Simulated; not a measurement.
Problem. Species: Ds I. Configuration: [Rn] 5f14 6d10 (a chosen configuration; the ground configuration is not known). Calculated with a radial shooting solver on a logarithmic mesh with Libxc functionals: Dirac Kohn-Sham, PBE, spin-unpolarised, spherical densities, finite nucleus; Fermi nuclear charge, rms radius 6.05 fm (estimated from 0.836 A^(1/3) + 0.57 fm).

Spin-orbit splittings of the eigenvalues, e(l+1/2) - e(l-1/2), with zeta = 2 splitting/(2l+1) and mean radii in bohr:

shell  occ.  splitting (eV)  zeta (eV)  <r> j=l-1/2  <r> j=l+1/2
2p        6            9784       6523      0.03253      0.04556
3p        6               ?          ?       0.1021       0.1253
3d       10           411.8      164.7       0.1069       0.1133
4p        6           665.7      443.8       0.2324       0.2750
4d       10           109.6      43.86       0.2666       0.2781
4f       14           32.00      9.143       0.2577       0.2630
5p        6           187.3      124.9       0.4791       0.5640
5d       10           26.81      10.72       0.5996       0.6257
5f       14           5.354      1.530       0.7451       0.7639
6p        6           36.32      24.22        1.053        1.303
6d       10           2.307     0.9229        1.872        2.086

Estimate the 3p splitting.

Solution. 2355 eV (zeta = 1570 eV).

Time and hardware: the run behind this took 0.3 s (wall time) on one thread (processor not recorded).
